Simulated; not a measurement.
Valence configurations of the curium ion Cm+ (all share [Rn]). Method: scalar-relativistic Kohn-Sham, BLYP, spin-polarised, spherical densities, finite nucleus; open shells are filled with parallel spins first (spin-orbit coupling, left out, can overturn this in heavy ions); Fermi nuclear charge, rms radius 5.8153 fm; computed with a radial shooting solver on a logarithmic mesh with Libxc functionals. Energies are relative to 5f7 7s2; eigenvalues in eV for spin up.

| valence | E (eV) | moment (Bohr magnetons) | e(5f) | e(6d) | e(7p) | e(7s) |
|---|---|---|---|---|---|---|
| 5f7 7s2 | 0.000 | 7 | -15.755 | - | - | -10.602 |
| 5f7 6d1 7s1 | 1.003 | 9 | -14.286 | -8.277 | - | -10.277 |
| 5f7.5 7s1.5 | -0.461 | 7 | -12.982 | - | - | -10.049 |
| 5f7 7s1.5 7p0.5 | 2.077 | 8 | -16.487 | - | -6.366 | -11.217 |
| 5f8 7s1 | -0.134 | 7 | -10.395 | - | - | -9.488 |
| 5f5 6d2 7s2 | 19.209 | 7 | -23.880 | -11.516 | - | -11.941 |
| 5f7 7s1 7p1 | 4.010 | 9 | -17.164 | - | -6.810 | -11.781 |
| 5f7 6d2 | 3.091 | 9 | -13.032 | -7.494 | - | - |
| 5f6 6d1 7s2 | 8.209 | 7 | -19.788 | -10.264 | - | -11.325 |
| 5f3 6d2 7s2 7p2 | 66.423 | 7 | -38.921 | -18.449 | -9.057 | -16.072 |

NIST lists [Rn] 5f7 7s2 as the ground configuration; this level of theory puts 5f7.5 7s1.5 lower, by 0.461 eV. The energies are those of spherical high-spin densities, not of single terms.

Run times: 10 timed runs behind this needed 0.5 to 0.57 s of wall time each (median 0.52 s), on one thread (processor not recorded).
